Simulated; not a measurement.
WCp(C6H6) (C11H11W), relaxed as a doublet with UKS PBE-D4/def2-SVP, starting from the GFN2-xTB geometry. Force threshold 0.03 eV/Å.

In the def2 sets W takes a core potential; there is no spin–orbit coupling.

Start:

```xyz
23

W     0.060   -0.050   -0.053
C     0.891   -0.606   -2.179
C     0.443   -1.810   -1.576
C     1.232   -2.045   -0.423
C     2.174   -0.985   -0.311
C     1.964   -0.098   -1.401
H     0.558   -0.214   -3.129
H    -0.297   -2.484   -1.985
H     1.206   -2.935    0.191
H     2.994   -0.942    0.391
H     2.594    0.740   -1.664
C    -0.468    2.107    0.561
C    -1.605    1.636   -0.140
C    -2.218    0.433    0.242
C    -1.735   -0.285    1.373
C    -0.703    0.272    2.168
C    -0.051    1.444    1.751
H    -0.017    3.054    0.287
H    -1.994    2.202   -0.979
H    -3.091    0.074   -0.290
H    -2.261   -1.170    1.713
H    -0.411   -0.213    3.092
H     0.735    1.875    2.360
```

Task: Estimate the energy that the relaxation releases and the steps that it takes.

Result: 48.3 kJ/mol, in 4 steps; 54 s on 4 threads of Intel Xeon on a shared host. No frequencies were taken in this run, so the end may be a saddle point.

Task: Does the start keep its bonding?

Result: By distances, no bond broke or formed. The bond that changes most is W1–C13, from 2.37 to 2.24 Å (atoms count from 1).

Task: Predict the relaxed structure.

Result: 
```
atom   x (Å)   y (Å)   z (Å)
  W1   0.013  -0.015  -0.014
  C2   0.815  -0.537  -2.128
  C3   0.354  -1.753  -1.512
  C4   1.168  -2.000  -0.351
  C5   2.131  -0.935  -0.249
  C6   1.913  -0.031  -1.347
  H7   0.414  -0.086  -3.044
  H8  -0.459  -2.392  -1.877
  H9   1.084  -2.860   0.324
 H10   2.909  -0.841   0.519
 H11   2.496   0.872  -1.564
 C12  -0.431   2.111   0.535
 C13  -1.537   1.589  -0.230
 C14  -2.188   0.371   0.184
 C15  -1.734  -0.325   1.362
 C16  -0.630   0.197   2.126
 C17   0.021   1.414   1.714
 H18   0.089   3.019   0.200
 H19  -1.858   2.098  -1.149
 H20  -3.002  -0.051  -0.421
 H21  -2.201  -1.277   1.651
 H22  -0.256  -0.357   2.998
 H23   0.890   1.790   2.273
```
Bond lengths: 11 × C–C 1.44 Å; 11 × C–W 2.24 to 2.32 Å; 11 × C–H 1.10 Å.
